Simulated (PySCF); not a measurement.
# Structure elucidation problem

The spectra below were simulated for a compound C6H8O2Si.

1H NMR (400 MHz, computed): δ 6.77 (m, 1H), 6.49 (m, 1H), 5.95 (m, 1H), 5.53 (m, 1H), 2.28 (s, 1H), 0.36 (d, 3H).

13C{1H} NMR (computed): δ 158.2 (C), 143.7 (CH), 142.1 (CH2), 82.0 (CH), 80.4 (C), -3.4 (CH3).

Computational details: PBE0/pcSseg-1 with gauge-including orbitals, geometry from GFN2-xTB, in PySCF 2.14.0 with density-fitted response routines (averaged over atoms made equivalent by symmetry, fast rotation or ring inversion, single conformer, no relativistic terms, in vacuum).

Chemical shifts δ = σref − σ; 1H (σ = 31.72 ppm) and 13C (σ = 186.93 ppm) against TMS, all at this level.

Q: Choose the structure that fits.
A. O=CCC1=C[SiH2]C=CO1
B. CC(=O)C1=C[SiH2]C=CO1
C. C[SiH2]C1C(=O)C=CC1=O
D. C#CCC(=O)O[SiH2]C=C
E. C#CC(=O)O[Si@@H](C)C=C

A: E. 

1. Rings plus π bonds: 4 (no ring in the answer).
2. 6 carbon signals for 6 carbons: no two carbons are equivalent.
3. Carbon types of the structure: 2 × C, 2 × CH, 1 × CH2, 1 × CH3, leaving 1 H on heteroatoms.
4. δC 158.2: carbonyl carbon.
5. δC 143.7: alkene CH; as expected for a trigonal carbon in a double bond.
6. δC 142.1: terminal =CH2 carbon; an sp2 carbon of a C=C bond.
7. δC 82.0: terminal alkyne carbon; sp carbons lie upfield of alkene carbons because the cylindrical π system leaves one tensor component strongly shielded.
8. δC 80.4: alkyne carbon; sp carbons lie upfield of alkene carbons because the cylindrical π system leaves one tensor component strongly shielded.

The others: C#CCC(=O)O[SiH2]C=C has carbons computed at 174.1, 143.1, 140.9, 81.9, 78.7, 30.3, with a different DEPT pattern; CC(=O)C1=C[SiH2]C=CO1 would give 5 signals for carbon-bound and other non-exchanging H, not 6; C[SiH2]C1C(=O)C=CC1=O would give 4 carbon signals, not 6; O=CCC1=C[SiH2]C=CO1 has carbons computed at 199.9, 164.3, 161.3, 100.0, 98.8, 60.1, with a different DEPT pattern.

Shifts are as computed. Against solution values, carbons near 30 ppm lie about +3 ppm off and those near 130 ppm about +5 ppm. Of 1309 compounds with measured shifts, 239 miss one by over three times the rms of a fit or turn the order of signals round; such compounds aren't used in these exercises. No couplings were computed; multiplicities are counted from neighbouring protons, with m where these are inequivalent, close in shift, in a saturated or five-membered ring or joined by F or P, and br s for small geminal =CH2 splittings.

Timing: 5 timed runs behind this (PBE0/pcSseg-1 NMR shielding; inputs of 17 atoms) took 27 to 84 s of wall time each (median 38 s), on one thread of various AMD EPYC, Arm Neoverse and Intel Xeon processors (where recorded). Some hosts were shared with other jobs, which can slow a run.
